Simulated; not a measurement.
Fm86+, 14 electrons, occupied as [Ne] 3s2 3p2. Calculated with a radial shooting solver on a logarithmic mesh with Libxc functionals: scalar-relativistic Kohn-Sham, exchange-only LDA, spin-polarised, spherical densities, point nucleus; open shells are filled with parallel spins first (spin-orbit coupling, left out, can overturn this in heavy ions).

Normalised radial functions P(r) = r R(r), r in bohr:

r	2p up
0.001308	0.0836
0.001452	0.0983
0.001611	0.1155
0.001802	0.1375
0.001999	0.1615
0.002218	0.1896
0.002481	0.2252
0.002753	0.2640
0.003055	0.3093
0.003417	0.3663
0.003791	0.4281
0.004207	0.4996
0.004705	0.5890
0.005221	0.6849
0.005793	0.7948
0.006479	0.9302
0.00719	1.0735
0.007978	1.2348
0.008923	1.4299
0.009901	1.6315
0.01099	1.8527
0.01229	2.1122
0.01363	2.3708
0.01513	2.6433
0.01679	2.9251
0.01878	3.2318
0.02083	3.5108
0.02312	3.7741
0.02586	4.0266
0.02869	4.2185
0.03184	4.3557
0.03561	4.4276
0.03951	4.4119
0.04384	4.3090
0.04904	4.0974
0.05441	3.8109
0.06038	3.4480
0.06753	2.9916
0.07494	2.5309
0.08315	2.0617
0.093	1.5772
0.1032	1.1715
0.1145	0.8260
0.1281	0.5313
0.1421	0.3299
0.1577	0.1906
0.175	0.1017
0.1957	0.0468
0.2172	0.0206
0.241	0.0081
0.2695	0.0026
0.2991	0.0008
0.3318	0.0002
0.3712	0.0000
0.4118	0.0000

2p up: eigenvalue -30568 eV, 0 radial nodes, <r> = 0.0475 bohr, 90 % of the charge inside 0.0777 bohr.

Time and hardware: the run behind this took 0.12 s of wall time on one thread (processor not recorded).
